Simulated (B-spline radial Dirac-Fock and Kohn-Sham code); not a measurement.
# Total and shell-resolved photoionisation of Cf⁵⁺

System: Cf⁵⁺ in the configuration [Rn] 5f7.

Input file task.json (cfg lists n, l and occupation; rrms is the nuclear radius in fm):

```json
{"items": [{
  "Z": 98,
  "q": 5,
  "cfg": [[1, 0, 2], [2, 0, 2], [2, 1, 6], [3, 0, 2], [3, 1, 6], [3, 2, 10], [4, 0, 2], [4, 1, 6], [4, 2, 10], [4, 3, 14], [5, 0, 2], [5, 1, 6], [5, 2, 10], [5, 3, 7], [6, 0, 2], [6, 1, 6]],
  "A": 251,
  "rrms": 5.8435,
  "do": ["binding", "quiet", "photo", "scan"],
  "hv": [60, 150, 200, 211.0, 353.0, 800, 1253.6, 1486.9, 2770.0, 4000, 5414.7, 38100.0, 46400.0, 59000.0, 60700.0, 104000.0]
}]}
```

Launch: `python xray_run.py task.json out`

Model: Dirac-Hartree-Slater photoionisation with all multipoles and Dirac-Fock thresholds. Program: a B-spline atomic structure program.

Computed thresholds (eV): K 135010.3, L1 26095.7, L2 25183.7, L3 19981.8, M1 6845.7, M2 6431.5, M3 5203.4, M4 4563.2, M5 4326.4, N1 1897.9, N2 1706.9, N3 1373.7, N4 1072.8, N5 1013.0, N6 614.9, N7 599.0, O1 497.5, O2 417.8, O3 334.0, O4 214.2, O5 201.4, O6 73.50, O7 71.60, P1 126.6, P2 98.89, P3 82.25.

```csv
photon energy (eV),total (b),K (%),L (%),M (%),N (%),O (%),P (%)
150,2.701e+06,–,–,–,–,84.6,15.4
200,458200,–,–,–,–,50.2,49.8
211,839400,–,–,–,–,75.4,24.6
353,791800,–,–,–,–,88.7,11.3
800,3.934e+06,–,–,–,86.2,13.0,0.8
1253.6,2.239e+06,–,–,–,86.8,12.5,0.7
1486.9,1.721e+06,–,–,–,87.0,12.3,0.7
2770,474300,–,–,–,84.7,14.3,1.0
4000,205200,–,–,–,83.3,15.5,1.3
5414.7,365800,–,–,72.7,22.4,4.5,0.4
38100,10720,–,74.1,19.1,5.2,1.3,0.2
46400,6442,–,74.4,18.9,5.2,1.3,0.2
59000,3434,–,74.6,18.7,5.1,1.3,0.2
60700,3187,–,74.6,18.7,5.1,1.3,0.2
104000,762.1,–,74.8,18.5,5.1,1.3,0.3
```
